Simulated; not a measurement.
Reaction (ligand exchange at the Si–C bond): `[SiH3]C1B[SiH2]1` + `N[CH2][GeH3]` → `[SiH3]N[CH2][GeH3]` + `B1C[SiH2]1`

Gas-phase electronic energies from the program, PBE0-D4/def2-TZVP geometries. CCSD(T)/CBS adds triple-zeta CCSD(T) − MP2 to the extrapolated MP2 energy (def2 sets, frozen cores). Functionals use def2-TZVPP. B3LYP here is the variant with VWN-RPA as its local correlation; programs differ in this. HSE06 is defined as in plane-wave codes. For Ge outer-core shells are correlated without core-valence functions, which leaves a few kJ/mol of doubt a bond. Scalar relativity is left out up to krypton. Each species was taken in one conformer, which may not be the lowest.

| level | ΔE (kJ/mol) | difference from CCSD(T)/CBS |
| --- | --- | --- |
| r2SCAN0-D4 | -14.4 | 2.0 |
| PBE-QIDH | -12.6 | 3.8 |
| BLYP | -30.9 | -14.5 |
| B3LYP | -26.8 | -10.4 |
| HSE06 | -14.3 | 2.1 |
| LC-ωPBE | -10.0 | 6.4 |
| RPA@PBE/def2-TZVPP | -19.5 | -3.1 |
| SCS-MP2/def2-TZVPP | -19.9 | -3.5 |
| SCS-MP2/def2-QZVPP | -19.3 | -2.9 |
| HF/CBS(def2) | -20.3 | -3.9 |
| CCSD(T)/CBS | -16.4 | 0 |

(1) What do rigid-rotor, harmonic-oscillator terms from PBE0-D4/def2-TZVP frequencies (298.15 K, 1 bar) make of the CCSD(T)/CBS value? (Estimate.)

Largest T1 diagnostic among the species: 0.014.

## Answers

(1) The calculation gave: ΔZPE = -3.5 kJ/mol, ΔH = -19.3 kJ/mol, ΔS = 7 J/(mol·K), ΔG = -21.5 kJ/mol. Modes under 50 cm⁻¹ make the entropy rough.

From PBE to PBE0 (25 % exact exchange), in def2-TZVPP and without D4, ΔE moves by +4.0 kJ/mol. Leaving LDA and LC-ωPBE aside and taking each functional with its dispersion term where it has one, the values, not all of them listed here, spread over 15.1 kJ/mol, from BLYP-D4 to PBE-QIDH.

CCSD(T)/CBS has its own doubt, a few kJ/mol and more with outer-core shells, so smaller differences from it don't rank the levels.

Wall times of runs on species here (8 to 13 atoms): BLYP-D4/def2-TZVPP single point (4 runs), 1.4 to 4.2 s each; LC-wPBE/def2-TZVPP single point (4 runs), 1.8 to 5.5 s each; r2SCAN0-D4/def2-TZVPP single point (4 runs), 3.2 to 10 s each; MP2/def2-QZVPP single point (4 runs), 12 to 41 s each; PBE0-D4/def2-TZVP vibrational analysis (4 runs), 48 s to 4 min each; CCSD(T)/def2-TZVPP single point (4 runs), 19 s to 11 min each. They ran on 2 to 4 threads of various Arm Neoverse and Intel Xeon processors (where recorded). Some hosts were shared, and the program was a development build.
